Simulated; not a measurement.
Input (B3LYP-D3(BJ)/def2-TZVP):

Input:
```yaml
crystal:
  periodic: [false, false, false]
  atoms:
    - {symbol: C, position_ang: [1.67403578, -0.01130782, -0.26154012]}
    - {symbol: C, position_ang: [0.47084524, 0.14736820, -0.15564917]}
    - {symbol: O, position_ang: [-0.97238241, 0.32283319, -0.02019026]}
    - {symbol: H, position_ang: [-1.28273265, -0.45792717, 0.44898418]}
basis:
  gaussian:
    orbitals: def2-TZVP
hamiltonian:
  xc: b3lyp
  dispersion: d3bj
total_charge: -1
relax: {f_tol: 0.002, max_steps: 150}
```

Output:

```
WARN dft: RAYON_NUM_THREADS=1 ignored (pool sized by the plan → 1); use --threads N
Functional definition: B3LYP
integrals: 0.02 GiB planned
555 factors; their error is unknown
mean field: 0.22 GiB planned
mean field evaluation 1: about -4127.7214 eV, gradient 5.7e1 eV
mean field evaluation 2: about -4057.9695 eV, gradient 1.3e2 eV
mean field evaluation 4: about -4135.3404 eV, gradient 8.9e0 eV
mean field evaluation 8: about -4135.5553 eV, gradient 7.8e-2 eV
mean field evaluation 16: about -4135.5631 eV, gradient 6.1e-5 eV
mean field -4135.56311784 eV, -151.9791413952 hartree, gradient 6.1e-5 eV, S^2 0.000000; 0 other end points of the search recorded, 0 dependent functions left out
the calculation of the forces begins
reference -4135.56328719 eV, -151.9791476189 hartree; 11, 11 occupied and 88, 88 virtual orbitals, 555 factors
relax step   1: F+E_penalty+E_count = -4135.64298271 eV  Δ(F+E_penalty+E_count) = +0.000e0 eV  max|allowed force component| = 4.291e0 eV/Å  Δτ_max = 0.0000 Å  (27 SCF iters, accepted)
these checks for a lower state are left out or cut short: starts, cluster_reference, orbital_swaps, neighbouring_geometries, increment
integrals: 0.02 GiB planned
555 factors; their error is unknown
mean field: 0.22 GiB planned
mean field -4135.67142286 eV, -151.9831215315 hartree, gradient 1.1e-5 eV, S^2 0.000000; 0 other end points of the search recorded, 0 dependent functions left out
the calculation of the forces begins
reference -4135.67159207 eV, -151.9831277496 hartree; 11, 11 occupied and 88, 88 virtual orbitals, 555 factors
relax step   2: F+E_penalty+E_count = -4135.75169722 eV  Δ(F+E_penalty+E_count) = -1.087e-1 eV  max|allowed force component| = 1.470e0 eV/Å  Δτ_max = 0.0298 Å  (32 SCF iters, accepted)
these checks for a lower state are left out or cut short: starts, cluster_reference, orbital_swaps, neighbouring_geometries, increment
integrals: 0.02 GiB planned
555 factors; their error is unknown
mean field: 0.22 GiB planned
mean field -4135.69958126 eV, -151.9841563333 hartree, gradient 1.2e-5 eV, S^2 0.000000; 0 other end points of the search recorded, 0 dependent functions left out
the calculation of the forces begins
reference -4135.69975032 eV, -151.9841625462 hartree; 11, 11 occupied and 88, 88 virtual orbitals, 555 factors
relax step   3: F+E_penalty+E_count = -4135.78033790 eV  Δ(F+E_penalty+E_count) = -2.864e-2 eV  max|allowed force component| = 2.900e-1 eV/Å  Δτ_max = 0.0277 Å  (32 SCF iters, accepted)
these checks for a lower state are left out or cut short: starts, cluster_reference, orbital_swaps, neighbouring_geometries, increment
integrals: 0.02 GiB planned
555 factors; their error is unknown
mean field: 0.22 GiB planned
mean field evaluation 32: about -4135.6927 eV, gradient 2.2e-2 eV
mean field -4135.70050742 eV, -151.9841903691 hartree, gradient 1.2e-5 eV, S^2 0.000000; 0 other end points of the search recorded, 0 dependent functions left out
the calculation of the forces begins
reference -4135.70067643 eV, -151.9841965803 hartree; 11, 11 occupied and 88, 88 virtual orbitals, 555 factors
relax step   4: F+E_penalty+E_count = -4135.78101306 eV  Δ(F+E_penalty+E_count) = -6.752e-4 eV  max|allowed force component| = 4.448e-1 eV/Å  Δτ_max = 0.0276 Å  (32 SCF iters, accepted)
these checks for a lower state are left out or cut short: starts, cluster_reference, orbital_swaps, neighbouring_geometries, increment
integrals: 0.02 GiB planned
555 factors; their error is unknown
mean field: 0.22 GiB planned
mean field -4135.70318095 eV, -151.9842886195 hartree, gradient 1.2e-5 eV, S^2 0.000000; 0 other end points of the search recorded, 0 dependent functions left out
the calculation of the forces begins
reference -4135.70335049 eV, -151.9842948502 hartree; 11, 11 occupied and 88, 88 virtual orbitals, 555 factors
relax step   5: F+E_penalty+E_count = -4135.78367955 eV  Δ(F+E_penalty+E_count) = -2.666e-3 eV  max|allowed force component| = 4.844e-2 eV/Å  Δτ_max = 0.0068 Å  (33 SCF iters, accepted)
these checks for a lower state are left out or cut short: starts, cluster_reference, orbital_swaps, neighbouring_geometries, increment
integrals: 0.02 GiB planned
555 factors; their error is unknown
mean field: 0.22 GiB planned
mean field -4135.70330274 eV, -151.9842930952 hartree, gradient 1.2e-5 eV, S^2 0.000000; 0 other end points of the search recorded, 0 dependent functions left out
the calculation of the forces begins
reference -4135.70347242 eV, -151.9842993310 hartree; 11, 11 occupied and 88, 88 virtual orbitals, 555 factors
relax step   6: F+E_penalty+E_count = -4135.78379061 eV  Δ(F+E_penalty+E_count) = -1.111e-4 eV  max|allowed force component| = 2.493e-2 eV/Å  Δτ_max = 0.0036 Å  (33 SCF iters, accepted)
these checks for a lower state are left out or cut short: starts, cluster_reference, orbital_swaps, neighbouring_geometries, increment
integrals: 0.02 GiB planned
555 factors; their error is unknown
mean field: 0.22 GiB planned
mean field -4135.70335126 eV, -151.9842948785 hartree, gradient 1.2e-5 eV, S^2 0.000000; 0 other end points of the search recorded, 0 dependent functions left out
the calculation of the forces begins
reference -4135.70352110 eV, -151.9843011198 hartree; 11, 11 occupied and 88, 88 virtual orbitals, 555 factors
relax step   7: F+E_penalty+E_count = -4135.78382177 eV  Δ(F+E_penalty+E_count) = -3.116e-5 eV  max|allowed force component| = 4.490e-4 eV/Å  Δτ_max = 0.0023 Å  (34 SCF iters, accepted)
integrals: 0.02 GiB planned
555 factors; their error is unknown
mean field: 0.22 GiB planned
mean field evaluation 64: about -4135.7034 eV, gradient 1.2e-5 eV
mean field -4135.70335126 eV, -151.9842948785 hartree, gradient 1.2e-5 eV, S^2 0.000000; 1 other end points of the search recorded, 0 dependent functions left out
the calculation of the forces begins
reference -4135.70352110 eV, -151.9843011198 hartree; 11, 11 occupied and 88, 88 virtual orbitals, 555 factors
Total energy: -4135.78399161 eV, -151.9872583565 hartree
Atom 0 at     1.655360    -0.000012    -0.264715 Å, force     0.000449     0.000171    -0.000155 eV/Å
Atom 1 at     0.429614     0.132356    -0.140878 Å, force    -0.000106    -0.000396     0.000215 eV/Å
Atom 2 at    -0.922430     0.317572    -0.025373 Å, force    -0.000336     0.000159    -0.000025 eV/Å
Atom 3 at    -1.272778    -0.448950     0.442570 Å, force    -0.000007     0.000066    -0.000034 eV/Å
Dipole moment:    -1.420498    -0.133147     0.297601 e Å
```
